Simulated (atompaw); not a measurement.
## Pa PAW (atompaw): all-electron and pseudo phase curves

Pa (Z = 91), PAW, made with atompaw 4.2.0.5 (PBE, scalar-relativistic). Core [Xe] 4f14, reference 5d10 5f2 6s2 6p6 6d1 7s1 7p0 (charge +1). Waves: 6s (bound): rc 2.35 bohr; 7s (bound): rc 2.60 bohr; 6p (bound): rc 2.35 bohr; 7p (bound, empty): rc 2.60 bohr; 5d (bound): rc 1.20 bohr; 6d (bound): rc 1.40 bohr; 5f (bound): rc 2.60 bohr; 5f channel at 1.3 Ry: rc 2.60 bohr. Local part: troulliermartins scheme with l = 4 at -0.5 Ry, radius 2.05 bohr. Core correction: smooth core density matched at 2.45 bohr. Augmentation charge: besselshape compensation charge, radius 2.15 bohr; PAW radius 2.60 bohr; waves and projectors: custom rrkj vanderbiltortho.

The phase is arctan(r·u′/u) with u = r·R(r), unwrapped; energies in Ry, scanned from -9 to 5 Ry. A pole is an energy at which the radial function vanishes at the test radius. The pseudo phase is shifted by a multiple of π to meet the all-electron one at the reference energy, and phase errors are pseudo minus all-electron; the curves can meet again beyond the range given. Levels narrower than the energy grid can be missing from the lists of poles.

```json
{"channel": "s", "radius (bohr)": "2.60", "reference energy (Ry)": "-0.67", "poles, all-electron": "-3.54, 4.51", "poles, pseudo": "-3.54, 4.78", "unbroken range about the reference energy with phases within 0.05 rad": "the whole range", "phase error 1 Ry above the reference energy (rad)": "+0.004"}
{"channel": "p", "radius (bohr)": "2.60", "reference energy (Ry)": "-0.39", "poles, all-electron": "-1.38", "poles, pseudo": "-1.39", "unbroken range about the reference energy with phases within 0.05 rad": "below 1.8", "phase error 1 Ry above the reference energy (rad)": "+0.003"}
{"channel": "d", "radius (bohr)": "2.60", "reference energy (Ry)": "-0.57", "poles, all-electron": "-7.26, 1.43", "poles, pseudo": "-7.26, 1.43", "unbroken range about the reference energy with phases within 0.05 rad": "below 4.4", "phase error 1 Ry above the reference energy (rad)": "-0.000"}
{"channel": "f", "radius (bohr)": "2.60", "reference energy (Ry)": "-0.61", "poles, all-electron": "-0.31", "poles, pseudo": "-0.31, 5.00", "unbroken range about the reference energy with phases within 0.05 rad": "the whole range", "phase error 1 Ry above the reference energy (rad)": "-0.001"}
```

Note: ghost state, extra bound levels that the all-electron valence spectrum of the same l lacks: s at -253.8 eV. A true bound ghost makes a file unfit for plane-wave use.

Phases in the f channel:

| E (Ry) | all-electron | pseudo |
| --- | --- | --- |
| -9.00 | 1.442 | 1.442 |
| -8.52 | 1.439 | 1.438 |
| -8.04 | 1.435 | 1.434 |
| -7.56 | 1.431 | 1.429 |
| -7.08 | 1.426 | 1.425 |
| -6.60 | 1.420 | 1.419 |
| -6.12 | 1.415 | 1.413 |
| -5.64 | 1.408 | 1.407 |
| -5.16 | 1.400 | 1.399 |
| -4.68 | 1.391 | 1.390 |
| -4.20 | 1.381 | 1.379 |
| -3.72 | 1.368 | 1.366 |
| -3.24 | 1.352 | 1.350 |
| -2.76 | 1.331 | 1.329 |
| -2.28 | 1.300 | 1.298 |
| -1.80 | 1.251 | 1.249 |
| -1.32 | 1.143 | 1.141 |
| -0.84 | 0.472 | 0.469 |
| -0.36 | -1.533 | -1.534 |
| 0.12 | -1.749 | -1.750 |
| 0.60 | -1.867 | -1.867 |
| 1.08 | -2.009 | -2.010 |
| 1.56 | -2.281 | -2.282 |
| 2.04 | -2.982 | -2.997 |
| 2.52 | -3.921 | -3.950 |
| 3.00 | -4.322 | -4.345 |
| 3.48 | -4.490 | -4.511 |
| 3.96 | -4.580 | -4.601 |
| 4.44 | -4.639 | -4.661 |
| 4.92 | -4.682 | -4.706 |

Cost: the atompaw run behind this took 28 s of wall time on one thread of Intel Xeon Platinum 8259CL. The command was `atompaw < Pa.input > Pa.log`. The machine was shared, so the time is rough.
